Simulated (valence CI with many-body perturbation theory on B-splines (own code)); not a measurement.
## Level structure of Rg XLI

Method: relativistic CI+MBPT: three valence electrons over a frozen Dirac-Fock core [Xe] 4f14, radial functions for each j: 9 s, 9 p, 10 d, 8 f, 5 g, 3 h, 1 i, with the one-electron correlation potential Σ1, the two-electron term Σ2, the three-electron term Σ3, Breit, model QED; selected CI, second order for the rest (own B-spline code, finite nucleus).

The last digits are not significant, and no measured levels were compared; by estimate large intervals hold to a few tenths of a per cent, small ones and those within an open d or f shell to about a per cent. Only levels of the ground parity were solved; by the run's estimate the other parity begins above the list, which can be wrong where configurations are misplaced. The start configuration was taken from a lighter ion of the sequence.

Levels 1 to 19 of 19, with energies above the lowest level, (5d3/2^3) J=3/2. "Leading %" is the weight of the configuration and term that name the level; weights of strongly mixed levels are sums over their largest components and can fall short. In the jj column 3d3/2^4 stands for four electrons in 3d with j = 3/2. Lifetimes count E1, E2, E3, M1 and M2 decay at the calculated energies, and are blank where another channel may lead or the interval is too uncertain; long ones can be off by a factor of two.

| No. | Configuration | Term | J | E (eV) | Leading % | g | Second component | Lifetime | Leading jj |
| --- | --- | --- | --- | --- | --- | --- | --- | --- | --- |
| 1 | 5d3 | 2D | 3/2 | 0.00 | 42 | 0.755 | 40 % 5d3 4F |  | 5d3/2^3 (99 %) |
| 2 | 5d3 | 4F | 5/2 | 35.66 | 79 | 1.063 | 18 % 5d3 2D | 1.92 μs | 5d3/2^2 5d5/2 (100 %) |
| 3 | 5d3 | 4P | 3/2 | 37.31 | 38 | 1.161 | 34 % 5d3 4F | 2.48 μs | 5d3/2^2 5d5/2 (100 %) |
| 4 | 5d3 | 2H | 9/2 | 39.09 | 50 | 1.029 | 40 % 5d3 2G | 9210 s | 5d3/2^2 5d5/2 (100 %) |
| 5 | 5d3 | 4P | 1/2 | 39.10 | 56 | 1.785 | 44 % 5d3 2P | 6.54 μs | 5d3/2^2 5d5/2 (100 %) |
| 6 | 5d3 | 2G | 7/2 | 39.16 | 50 | 1.036 | 26 % 5d3 4F | 580 μs | 5d3/2^2 5d5/2 (99 %) |
| 7 | 5d3 | 2D | 5/2 | 46.64 | 50 | 1.211 | 25 % 5d3 4P | 25.5 μs | 5d3/2^2 5d5/2 (99 %) |
| 8 | 5d3 | 4F | 7/2 | 74.14 | 72 | 1.142 | 26 % 5d3 2G | 1.13 μs | 5d3/2 5d5/2^2 (100 %) |
| 9 | 5d3 | 4F | 9/2 | 75.91 | 48 | 1.134 | 40 % 5d3 2H | 1.91 μs | 5d3/2 5d5/2^2 (99 %) |
| 10 | 5d3 | 4P | 3/2 | 77.10 | 40 | 1.103 | 36 % 5d3 2D | 1.03 μs | 5d3/2 5d5/2^2 (100 %) |
| 11 | 5d3 | 2P | 1/2 | 78.05 | 56 | 1.544 | 44 % 5d3 4P | 1.51 μs | 5d3/2 5d5/2^2 (100 %) |
| 12 | 5d3 | 4P | 5/2 | 78.15 | 48 | 1.336 | 30 % 5d3 2D | 1.77 μs | 5d3/2 5d5/2^2 (99 %) |
| 13 | 5d3 | 2H | 11/2 | 78.94 | 100 | 1.087 |  | 4.96 μs | 5d3/2 5d5/2^2 (100 %) |
| 14 | 5d3 | 2F | 7/2 | 81.41 | 74 | 1.080 | 24 % 5d3 2G | 3.90 μs | 5d3/2 5d5/2^2 (99 %) |
| 15 | 5d3 | 2F | 5/2 | 81.45 | 44 | 1.077 | 44 % 5d3 2D | 3.08 μs | 5d3/2 5d5/2^2 (99 %) |
| 16 | 5d3 | 2D | 3/2 | 87.82 | 84 | 0.855 | 12 % 5d3 2P | 2.25 μs | 5d3/2 5d5/2^2 (99 %) |
| 17 | 5d3 | 2G | 9/2 | 114.38 | 47 | 1.179 | 42 % 5d3 4F | 993 ns | 5d5/2^3 (100 %) |
| 18 | 5d3 | 2P | 3/2 | 118.27 | 45 | 1.172 | 37 % 5d3 2D | 958 ns | 5d5/2^3 (99 %) |
| 19 | 5d3 | 2D | 5/2 | 121.49 | 57 | 1.180 | 21 % 5d3 2F | 854 ns | 5d5/2^3 (99 %) |

The ionisation energy to 5d2 3F_2 of the next ion comes out as 1474.1 eV. All 19 levels together are meant to be complete up to 126.35 eV.

The run behind this took 79 s (wall time) on one thread of Arm Neoverse V1. The host was shared with other jobs, which can slow a run.
